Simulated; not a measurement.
Co(C5H4SeMe)(CO)2 (C8H7CoO2Se) was relaxed with PBE-D4 (def2-SVP) in these states: charge +1 doublet, charge -1 doublet, neutral singlet, neutral triplet. The geometries follow in no particular order.

A:

```xyz
19

Co   -0.1600    0.6288   -1.4301
C     0.1746    0.0254    0.5140
Se    0.9202    1.1101    1.9106
C     0.7710   -0.2505    3.3251
C     0.9225   -0.8417   -0.3657
C    -0.0204   -1.4444   -1.2442
C    -1.3596   -1.0070   -0.8693
C    -1.2441   -0.1144    0.2232
H     1.1564    0.2192    4.2508
H     1.3860   -1.1364    3.0781
H    -0.2858   -0.5420    3.4717
H     2.0103   -0.9702   -0.3625
H     0.2118   -2.1337   -2.0654
H    -2.2884   -1.3102   -1.3670
H    -2.0513    0.4098    0.7465
C    -0.3978    0.7787   -3.1354
O    -0.5617    0.8684   -4.2847
C     0.2624    2.2948   -1.2577
O     0.5539    3.4152   -1.1380
```

B:

```tsv
atom	x (Å)	y (Å)	z (Å)
Co1	0.642	-0.189	-1.038
C2	0.239	0.247	0.998
Se3	0.056	-1.128	2.264
C4	-1.883	-1.366	2.214
C5	-0.752	0.813	0.121
C6	-0.098	1.772	-0.750
C7	1.291	1.744	-0.470
C8	1.516	0.766	0.574
H9	-2.098	-2.152	2.963
H10	-2.205	-1.712	1.214
H11	-2.388	-0.427	2.506
H12	-1.829	0.610	0.138
H13	-0.599	2.390	-1.505
H14	2.068	2.336	-0.969
H15	2.492	0.513	1.010
C16	-0.466	-0.823	-2.271
O17	-1.198	-1.213	-3.068
C18	2.121	-0.879	-1.740
O19	3.090	-1.302	-2.193
```

C:

Cartesian coordinates in Å:
```
Co 0.513 -0.904 1.423
C -0.209 0.464 -0.421
Se -0.506 2.325 -0.177
C -1.014 2.785 -2.034
C -1.153 -0.578 -0.114
C -0.499 -1.828 -0.332
C 0.874 -1.565 -0.669
C 1.063 -0.151 -0.685
H -1.224 3.875 -2.068
H -1.921 2.225 -2.335
H -0.185 2.547 -2.728
H -2.206 -0.421 0.151
H -0.953 -2.821 -0.223
H 1.639 -2.323 -0.879
H 1.992 0.389 -0.906
C 0.840 -2.262 2.458
O 1.099 -3.043 3.310
C 0.800 0.321 2.633
O 1.051 0.964 3.595
```

D:

```tsv
atom	x (Å)	y (Å)	z (Å)
Co1	0.699	-1.313	-0.297
C2	-1.108	0.288	-0.317
Se3	-2.237	0.770	1.126
C4	-0.976	1.871	2.142
C5	-1.358	-0.816	-1.188
C6	-0.311	-0.853	-2.177
C7	0.607	0.199	-1.882
C8	0.165	0.854	-0.684
H9	-1.519	2.201	3.047
H10	-0.669	2.759	1.559
H11	-0.097	1.270	2.439
H12	-2.225	-1.487	-1.141
H13	-0.257	-1.540	-3.031
H14	1.511	0.449	-2.451
H15	0.656	1.708	-0.205
C16	2.466	-1.613	-0.510
O17	3.624	-1.668	-0.582
C18	0.480	-1.521	1.497
O19	0.549	-1.558	2.656
```

**Question.** Judge from the bond lengths which geometry belongs to which state (an estimate).

**Answer.** A is the neutral singlet (Co1–C2 2.063 Å, Co1–C8 2.112 Å, Co1–C5 2.114 Å); B is the charge +1 doublet (Co1–C2 2.121 Å, Co1–C8 2.067 Å, Co1–C5 2.071 Å); C is the charge -1 doublet (Co1–C2 2.407 Å, Co1–C8 2.305 Å, Co1–C5 2.291 Å); D is the neutral triplet (Co1–C2 2.415 Å, Co1–C8 2.265 Å, Co1–C5 2.297 Å).

The restricted singlet is unstable towards broken spin symmetry in Hartree–Fock (as tested in another run); at PBE-D4/def2-SVP this wasn't settled. At PBE-D4/def2-SVP the highest occupied level of the relaxed charge -1 doublet lies above zero (up to 1.26 eV). By energy differences its removal costs 0.75 eV (each at its own geometry, to the charge 0 singlet, at PBE0-D4/def2-TZVP). At PBE0-D4/def2-TZVP a singlet lies 0.61 eV below the neutral triplet.

Run times: 4 timed runs behind this (PBE-D4/def2-SVP relaxation; inputs of 19 atoms) took 25 s to 3.3 min of wall time each, on one NVIDIA H100 GPU, with 2 threads of AMD EPYC 7R13. Launch command: `dft run in.yaml --threads 2 --pin off --events-out ev --progress --plain --max-ram 22528MiB --backend cuda --devices 0, --max-vram 18GiB`. The hosts and some GPUs were shared, so the times are rough. The program was a development build.
